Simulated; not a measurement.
The numbers below are computed, except where a source is named.
Es LV, 45 electrons, occupied as [Kr] 4d9. Code: a radial shooting solver on a logarithmic mesh with Libxc functionals. Model: non-relativistic Kohn-Sham, TPSS, spin-polarised, spherical densities, point nucleus; open shells are filled with parallel spins first (spin-orbit coupling, left out, can overturn this in heavy ions); meta-GGA in the generalised Kohn-Sham scheme; relativity is left out, which matters for an element this heavy.

Radial electron density D(r) = 4 pi r^2 rho(r):

r (bohr)  D(r) (e/bohr)   spin D(r)
0.001097          8.548  -0.0000241
0.001417          13.39  -0.0000377
0.001831          20.59  -0.0000578
0.002346          30.53  -0.0000852
0.00303           44.51   -0.000123
0.003914          62.41   -0.000167
0.005056          83.26   -0.000207
0.006531          104.3   -0.000198
0.008437          121.1  0.00000342
0.0109            128.8    0.000909
0.01408           126.4     0.00430
0.01819           120.7      0.0161
0.02349           125.5      0.0536
0.0301            148.3       0.156
0.03889           178.0       0.409
0.05023           186.1       0.903
0.06489           168.2        1.56
0.08382           161.2        1.89
0.1083            173.6        1.20
0.1399            148.3      0.0654
0.1807            90.08       0.815
0.2334            79.21        3.64
0.3015            82.18        4.47
0.3894            41.83        2.22
0.499             8.661       0.460
0.6446           0.5542      0.0306
0.8327         0.008664    0.000515

D(r) has 4 maxima, at r = 0.0115, 0.0471, 0.111, 0.274 bohr, and minima at 0.0192, 0.0780, 0.214 bohr, inside which lie 1.89, 11.59, 29.30 electrons.

The run behind this took 0.16 s of wall time on one thread (processor not recorded).
